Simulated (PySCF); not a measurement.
Isomers of C5H9BO3, mass 128.064 u with the commonest isotopes. Level of theory: PBE0-D3(BJ)/def2-SVP geometry optimisation, gas phase in PySCF 2.14.0. One conformer each, none proved a minimum here; rigid rotors.

Question: Order these by dipole moment, largest first.
A. `[CH3:1][O:2][CH2:3][C:4]1=[O+:5][BH2-:6][O:7][CH:8]=[CH:9]1` with C1–O2–C3–C4 -176°, O2–C3–C4–O5 -172°, C4–O5–B6–O7 -40°, O5–B6–O7–C8 39°, B6–O7–C8–C9 -14°, C3–C4–C9–C8 -164°
B. `[CH3:1][O:2][CH2:3][B@@H-:4]1[O:5][CH:6]=[CH:7][CH:8]=[O+:9]1` with C1–O2–C3–B4 -178°, O2–C3–B4–O5 58°, C3–B4–O5–C6 -92°, B4–O5–C6–C7 -12°, C6–C7–C8–O9 5°, C3–B4–O9–C8 92°
C. `[CH3:1][CH2:2][O:3][C:4]1=[CH:5][O:6][BH2-:7][O+:8]=[CH:9]1` with C1–C2–O3–C4 178°, C2–O3–C4–C5 164°, C4–C5–O6–B7 -14°, C5–O6–B7–O8 43°, O6–B7–O8–C9 -45°, O3–C4–C9–O8 -178°
D. `[CH3:1][C:2](=[O:3])[C@@H:4]1[CH2:5][CH2:6][O:7][BH:8][O:9]1` with C1–C2–C4–C5 148°, C2–C4–C5–C6 -76°, C4–C5–C6–O7 -51°, C5–C6–O7–B8 27°, C6–O7–B8–O9 1°

Answer: C (5.38 D), A (5.13 D), B (3.31 D), D (0.89 D).

Question: Order these by radius of gyration √(Σ m r²/M), largest first.
A. `[CH3:1][CH2:2][O:3][C:4]1=[CH:5][O:6][BH2-:7][O+:8]=[CH:9]1` with C1–C2–O3–C4 178°, C2–O3–C4–C5 164°, C4–C5–O6–B7 -14°, C5–O6–B7–O8 43°, O6–B7–O8–C9 -45°, O3–C4–C9–O8 -178°
B. `[CH3:1][O:2][CH2:3][B@@H-:4]1[O:5][CH:6]=[CH:7][CH:8]=[O+:9]1` with C1–O2–C3–B4 -178°, O2–C3–B4–O5 58°, C3–B4–O5–C6 -92°, B4–O5–C6–C7 -12°, C6–C7–C8–O9 5°, C3–B4–O9–C8 92°
C. `[CH3:1][C:2](=[O:3])[C@@H:4]1[CH2:5][CH2:6][O:7][BH:8][O:9]1` with C1–C2–C4–C5 148°, C2–C4–C5–C6 -76°, C4–C5–C6–O7 -51°, C5–C6–O7–B8 27°, C6–O7–B8–O9 1°

Answer: A (2.263 Å), B (1.976 Å), C (1.949 Å).

Question: Order these by rotational constant C, largest first.
A. `[CH3:1][CH2:2][O:3][C:4]1=[CH:5][O:6][BH2-:7][O+:8]=[CH:9]1` with C1–C2–O3–C4 178°, C2–O3–C4–C5 164°, C4–C5–O6–B7 -14°, C5–O6–B7–O8 43°, O6–B7–O8–C9 -45°, O3–C4–C9–O8 -178°
B. `[CH3:1][O:2][CH2:3][B@@H-:4]1[O:5][CH:6]=[CH:7][CH:8]=[O+:9]1` with C1–O2–C3–B4 -178°, O2–C3–B4–O5 58°, C3–B4–O5–C6 -92°, B4–O5–C6–C7 -12°, C6–C7–C8–O9 5°, C3–B4–O9–C8 92°
C. `[CH3:1][C:2](=[O:3])[C@@H:4]1[CH2:5][CH2:6][O:7][BH:8][O:9]1` with C1–C2–C4–C5 148°, C2–C4–C5–C6 -76°, C4–C5–C6–O7 -51°, C5–C6–O7–B8 27°, C6–O7–B8–O9 1°

Answer: B (1247 MHz), C (1161 MHz), A (782.4 MHz).

| SMILES | point group | Ia (u·Å²) | Ib (u·Å²) | Ic (u·Å²) | κ | μa (D) | μb (D) | μc (D) |
| --- | --- | --- | --- | --- | --- | --- | --- | --- |
| CCOC1=CO[BH2-][O+]=C1 | C1 | 110.88 | 554.83 | 645.97 | -0.93 | 5.24 | 0.18 | 1.22 |
| CC(=O)[C@@H]1CCOBO1 | C1 | 187.26 | 350.31 | 435.16 | -0.63 | 0.33 | 0.22 | 0.79 |
| COC[B@@H-]1OC=CC=[O+]1 | – | 194.39 | 400.22 | 405.15 | -0.98 | 1.14 | 3.08 | 0.35 |
| COCC1=[O+][BH2-]OC=C1 | C1 | 108.17 | 562.79 | 654.82 | -0.94 | 4.70 | 2.00 | 0.41 |

Run times: 4 timed runs behind this (PBE0-D3(BJ)/def2-SVP geometry optimisation; inputs of 18 atoms) took 2.5 to 10 min of wall time each, on one thread of Arm Neoverse N1 or Intel Xeon at 2.5 GHz. The hosts were shared with other jobs, which can slow a run.
